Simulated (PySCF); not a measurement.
**Computed structure and properties of [Ra(H2O)3]2+**

System: [Ra(H2O)3]2+ (singlet); start: displaced along the imaginary mode (D3). Method: PySCF 2.14.0, RKS PBE0, Ra CRENBL with ECP78, O def2-SVP, H def2-SVP; non-relativistic Hamiltonian with scalar-relativistic core potentials where named; density fitting; no spin-orbit coupling.

Input of the relaxation:

```python
mol = gto.M(atom='''
Ra     0.00000    -0.00000    -0.00000
O      2.74610    -0.00002    -0.00000
H      3.35034     0.24997     0.75990
H      3.35034    -0.25003    -0.75990
O     -1.37303     2.37820     0.00000
H     -1.89165     2.77650     0.75990
H     -1.45864     3.02649    -0.75990
O     -1.37307    -2.37818     0.00000
H     -1.45869    -3.02647     0.75990
H     -1.89170    -2.77646    -0.75990''',
    basis={'Ra': 'CRENBL', 'O': 'def2-SVP', 'H': 'def2-SVP'},
    ecp={'Ra': 'CRENBL'},
    charge=2, spin=0)
mf = dft.RKS(mol, xc='PBE0')
mf.grids.atom_grid = (50, 194)
mf = mf.density_fit()  # fitting sets: Ra AutoAux, O def2-universal-JKFIT, H def2-universal-JKFIT
mf.conv_tol = 1e-08; mf.max_cycle = 55
mf.kernel(dm0)  # dm0: converged density of the start geometry
# quasi-Newton relaxation in Cartesian coordinates to a largest gradient under 0.00045 Eh/bohr, steps kept in the point group
```

Run from Python with OMP_NUM_THREADS=2; the lines above give its settings. Where DIIS fails, smearing, a level shift and second-order steps follow.
It took 88 s on 2 threads of Arm Neoverse V1, with other jobs on the host, from the converged density of the start.

Course of the relaxation:

| step | energy above end (eV) | largest force component within the symmetry (eV/Å) |
| --- | --- | --- |
| 0 | 0.1894 | 1.325 |
| 1 | 0.0227 | 0.293 |
| 2 | 0.0182 | 0.028 |
| 3 | 0.0177 | 0.020 |
| 4 | 0.0158 | 0.076 |
| 5 | 0.0160 | 0.203 |
| 6 | 0.0138 | 0.067 |
| 7 | 0.0125 | 0.033 |
| 15 | 0.0020 | 0.029 |
| 16 | 0.0017 | 0.059 |
| 17 | 0.0012 | 0.046 |
| 18 | 0.0005 | 0.012 |
| 19 | 0.0007 | 0.094 |
| 20 | 0.0000 | 0.003 |
(The steps between are left out.)

Relaxed geometry (D3):

```xyz
10

Ra    0.0000    0.0000    0.0000
O     2.7382    0.0000    0.0000
H     3.3418    0.6222    0.4372
H     3.3418   -0.6223   -0.4372
O    -1.3691    2.3713    0.0000
H    -2.2098    2.5830    0.4372
H    -1.1320    3.2052   -0.4372
O    -1.3691   -2.3713    0.0000
H    -1.1321   -3.2052    0.4372
H    -2.2098   -2.5830   -0.4372
```

| contact | Å |
| --- | --- |
| Ra1–O2 (H2O) | 2.738 |
| Ra1–O5 (H2O) | 2.738 |
| Ra1–O8 (H2O) | 2.738 |

On the finer grid (75, 302):

```
HOMO                                                          : -17.91 eV
LUMO                                                          : -9.02 eV
Dipole about the centre of mass                               : 0.00 D
Set of Mulliken populations of Ra1 outside the core potential : s 2.06, p 6.09, d 0.27
D3(BJ) dispersion energy (not in the energies)                : -0.112 eV
```

```json
{"atom": "Ra1", "Mulliken (e)": "1.58", "Löwdin (e)": "1.41", "spin (e)": "0.00"}
{"atom": "O2", "Mulliken (e)": "-0.36", "Löwdin (e)": "-0.09", "spin (e)": "0.00"}
{"atom": "H3", "Mulliken (e)": "0.25", "Löwdin (e)": "0.14", "spin (e)": "0.00"}
{"atom": "H4", "Mulliken (e)": "0.25", "Löwdin (e)": "0.14", "spin (e)": "0.00"}
{"atom": "O5", "Mulliken (e)": "-0.36", "Löwdin (e)": "-0.09", "spin (e)": "0.00"}
{"atom": "H6", "Mulliken (e)": "0.25", "Löwdin (e)": "0.14", "spin (e)": "0.00"}
{"atom": "H7", "Mulliken (e)": "0.25", "Löwdin (e)": "0.14", "spin (e)": "0.00"}
{"atom": "O8", "Mulliken (e)": "-0.36", "Löwdin (e)": "-0.09", "spin (e)": "0.00"}
{"atom": "H9", "Mulliken (e)": "0.25", "Löwdin (e)": "0.14", "spin (e)": "0.00"}
{"atom": "H10", "Mulliken (e)": "0.25", "Löwdin (e)": "0.14", "spin (e)": "0.00"}
```

On the grid (50, 194), as all that follows. Harmonic modes: a minimum within the noise of the softest modes; lowest -22 cm⁻¹ (negative: unstable), highest 3853 cm⁻¹, zero-point energy 1.972 eV.

Taking off one H2O (charge 0, singlet; the rest: singlet) in vacuum, both parts rigid, costs 1.63 eV; the small basis without counterpoise inflates it. Parting with an electron moved from the ligand to the metal can be far cheaper, even downhill.

Rigid scan of H2O along the line from its metal:

```
distance to O2 (Å)  energy (eV)
              2.44        0.265
              2.54        0.100
              2.64        0.021
              2.74        0.000
              2.84        0.017
              2.94        0.059
              3.14        0.181
```

One start shape was tried, so this needn't be the lowest isomer.
